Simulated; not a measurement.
C2H5GeN can be A, `C#[C][GeH2][NH2]`, or B, `[GeH3][CH]1C=N1`.

Calculated with an electronic-structure code (gas phase, PBE0-D4/def2-TZVP geometries, no zero-point term in ΔE). CCSD(T)/CBS adds triple-zeta CCSD(T) − MP2 to the extrapolated MP2 energy (def2 sets, frozen cores). DFT in def2-TZVPP. For Ge outer-core shells are correlated without core-valence functions, which leaves a few kJ/mol of doubt a bond. Scalar relativity is left out up to krypton. Each species was taken in one conformer, which may not be the lowest.

Question: Which isomer does CCSD(T)/CBS put lower? Give the gap. (Estimate.)

Answer: The calculation gave: A, by 129.4 kJ/mol.

Question: Give E(B) − E(A) in kJ/mol with ωB97M-V, PBE-D4, LDA (SPW92), r2SCAN-D4, B2PLYP, MP2/def2-TZVPP, BLYP-D4. (Estimate.)

Answer: Computed: ωB97M-V 118.6, PBE-D4 93.3, LDA (SPW92) 87.5, r2SCAN-D4 109.0, B2PLYP 129.7, MP2/def2-TZVPP 133.8, BLYP-D4 115.4. None reverses the order clearly.

Question: Does the order hold for the free energy at 298.15 K (harmonic terms from PBE0-D4)? (Estimate.)

Answer: Computed: Yes: G(B) − G(A) = +123.8 kJ/mol, for one conformer each.

Largest T1 diagnostic: 0.012.

From BLYP to BHLYP (50 % exact exchange), in def2-TZVPP and without D4, E(B) − E(A) moves by +14.9 kJ/mol. In def2-TZVPP, CCSD(T) changes the Hartree–Fock value by −23.3 kJ/mol (the triples alone add −3.9 kJ/mol) and MP2 changes it by −17.2 kJ/mol.

Wall times of runs on species here (9 atoms): BLYP-D4/def2-TZVPP single point (2 runs), 2.2 to 2.8 s each; r2SCAN-D4/def2-TZVPP single point (2 runs), 5.5 to 7 s each; wB97M-V/def2-TZVPP single point (2 runs), 12 to 17 s each; PBE0-D4/def2-TZVP vibrational analysis (2 runs), 2.3 to 3 min each. They ran on 2 threads of Arm Neoverse V1 or Arm Neoverse V2. The hosts were shared, so the times are rough. The program was a development build.
